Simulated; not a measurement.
Values are calculated unless marked as measured or tabulated.
Task: The mean radii <r> (bohr) of the occupied orbitals of an atom or ion are listed with their occupations. Level of theory: scalar-relativistic Kohn-Sham, BLYP, spin-polarised, spherical densities, finite nucleus; Fermi nuclear charge, rms radius of each element as measured or else 0.836 A^(1/3) + 0.57 fm (a radial shooting solver on a logarithmic mesh with Libxc functionals).

orbital  occ.      <r>
1s down     1  0.01051
1s up       1  0.01051
2s up       1  0.04408
2s down     1  0.04408
2p up       3  0.04358
2p down     3  0.04358
3s up       1   0.1147
3s down     1   0.1147
3p up       3   0.1231
3p down     3   0.1231
3d up       5   0.1133
3d down     5   0.1133
4s up       1   0.2449
4s down     1   0.2449
4p up       3   0.2720
4p down     3   0.2720
4d up       5   0.2808
4d down     5   0.2808
4f up       7   0.2679
4f down     7   0.2679
5s up       1   0.4873
5s down     1   0.4873
5p up       3   0.5599
5p down     3   0.5599
5d up       5   0.6363
5d down     5   0.6362
6s up       1    1.014
6s down     1    1.013
6p up       3    1.242
6p down     3    1.239
5f up       7   0.7916
5f down     7   0.7900
6d up       1    1.603

Name the element and its charge. Open shells, if any, are filled with parallel spins first.

Result: Z = 108, hassium, charge +7: Hs7+ in [Rn] 5f14 6d1. The 1s radius gives Z: for a bare nucleus <r> = (2 gamma + 1)/(2Z) with gamma = sqrt(1 - (Z/c)^2), 0.01033 bohr for Z = 108, and screening makes it slightly larger (0.01051 here). The occupations add up to 101, and the charge is Z minus that.

The calculation behind this took 0.53 s of wall time on one thread (processor not recorded).
